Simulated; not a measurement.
All-electron atom: Th+ in [Rn] 6d1 7s2. Method: Dirac Kohn-Sham, PBE, spin-unpolarised, spherical densities, point nucleus; open shells are shared between the two j in proportion to 2j + 1; computed with a radial shooting solver on a logarithmic mesh with Libxc functionals.

Normalised radial functions P(r) = r R(r) (large component), r in bohr:

```
   r/bohr * 6p3/2, o 7s1/2 (the largest magnitude, 0.859, reaches the edge; | marks zero, & curves that meet)
0.0005596                             *o
0.0008972                             *o
 0.001438                             *o
 0.002324                             *o
 0.003727                             *o
 0.005974                             |*o
 0.009578                             |o*
  0.01548                             o  *
  0.02482                            o|    *
  0.03978                           o |   *
  0.06378                             &
   0.1031                       *     |  o
   0.1653                           * o
   0.2649                        o    |        *
   0.4247                            *|  o
   0.6864               *             |   o
      1.1                    o        |         *
    1.764                            o|                          *
    2.828                             |             *   o
    4.571                             | *            o
    7.328                             *  o
    11.75                             &
```

6p3/2: eigenvalue -28.520 eV, 4 radial nodes at r = 0.0640, 0.180, 0.416, 0.953 bohr, <r> = 1.93 bohr, 90 % of the charge inside 2.77 bohr. 7s1/2: eigenvalue -10.083 eV, 6 radial nodes at r = 0.0160, 0.0655, 0.168, 0.370, 0.791, 1.81 bohr, <r> = 3.72 bohr, 90 % of the charge inside 5.31 bohr.

Time and hardware: the calculation behind this took 0.21 s of wall time on one thread (processor not recorded).
